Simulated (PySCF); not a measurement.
**Bond curve of CfH**

Set-up: basis Cf cc-pVDZ-X2C, H cc-pVDZ-DK; spin-free X2C with a Gaussian nucleus; PySCF 2.14. Energies in eV from Cf (5f10 7s2) + H in their ground configurations at the same level. State: sextet, about 9.9 electrons in the 5f shell (Mulliken), real f orbitals that mix terms.

```csv
R (Å),r²SCAN
1.766,-1.479
1.849,-1.647
1.931,-1.742
1.992,-1.775
2.054,-1.782
2.116,-1.768
2.198,-1.724
2.300,-1.637
2.424,-1.504
```

Q: Put a parabola through the three lowest points of the r²SCAN curve and estimate Re, k and ωe (reduced mass 1.004 u; 1 eV/Å² = 0.16022 mdyn/Å; ωe = 1302.8·√(k/μ) cm⁻¹).

A: Through R = 1.992, 2.054, 2.116 Å the second-order coefficient is 2.73 eV/Å², so Re ≈ 2.044 Å, k ≈ 0.875 mdyn/Å and ωe ≈ 1216 cm⁻¹. A polynomial fit of higher order to the unrounded r²SCAN energies gives Re = 2.042 Å, k = 0.926 mdyn/Å, ωe = 1251 cm⁻¹; anharmonicity and rounding make the difference.

The higher-order fit for each curve: r²SCAN: Re = 2.042 Å, ωe = 1251 cm⁻¹, De = 1.78 eV.

Spin–orbit coupling is left out, which matters for elements this heavy, above all for dissociation energies. With d or f electrons several states lie close, and the lowest PBE0 determinant need not be the measured ground state.
